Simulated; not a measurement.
Task: Species: Ts. Configuration: [Rn] 5f14 6d10 7s2 7p5 (a chosen configuration; the ground configuration is not known). All-electron calculation, scalar-relativistic Kohn-Sham, LDA (Slater exchange, Perdew-Wang correlation), spin-unpolarised, spherical densities, point nucleus. Program: a radial shooting solver on a logarithmic mesh with Libxc functionals. Some entries of the table are withheld. Estimate them.

orbital  occ.  eigenvalue (eV)  <r> (bohr)
1s          2        -220088.2    0.008827
2s          2        -45928.87         (1)
2p          6        -32800.07     0.03922
3s          2        -12439.13     0.09835
3p          6        -8970.749      0.1106
3d         10              (2)      0.1026
4s          2        -3645.049      0.2100
4p          6        -2529.952      0.2418
4d         10        -1842.303         (3)
4f         14        -1227.929      0.2362
5s          2        -1000.452      0.4109
5p          6        -625.1152      0.4854
5d         10        -369.8827      0.5443
6s          2        -210.5638      0.8145
5f         14        -139.8931      0.6256
6p          6        -103.1342       1.024
6d         10         -31.2281       1.351
7s          2         -25.5031       1.849
7p          5          -6.3429         (4)

Result: 
(1) 2s <r> (bohr): 0.03729
(2) 3d eigenvalue (eV): -7157.904
(3) 4d <r> (bohr): 0.2501
(4) 7p <r> (bohr): 2.852

The run behind this took 0.28 s on one thread (processor not recorded).
